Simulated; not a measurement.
Results of a calculation; reference values are marked as such.
All-electron atom: C I in [He] 2s2 2p2. Level of theory: non-relativistic Kohn-Sham, exchange-only B88, spin-polarised, spherical densities, point nucleus; open shells are filled with parallel spins first (a radial shooting solver on a logarithmic mesh with Libxc functionals).

Unscreened Slater integrals over Kohn-Sham orbitals (hartree). They are taken over the spin-up orbitals.

integral      value
F0(2p,2p)   0.53086
F2(2p,2p)   0.23573
F0(2p,2s)   0.55537
G1(2p,2s)   0.33862
F0(2p,1s)   0.77538
G1(2p,1s)  0.070486
F0(2s,2s)   0.58470
F0(2s,1s)   0.83194
G0(2s,1s)  0.058727
F0(1s,1s)    3.4805

Derived for the open shells (J is the average intra-shell exchange parameter used in DFT+U). 2p: J = F2/5 = 0.04715 hartree; in LS coupling 1D lies 6 F2/25 = 0.05658 hartree above 3P.

Run time: the run behind this took 0.08 s of wall time on one thread (processor not recorded).
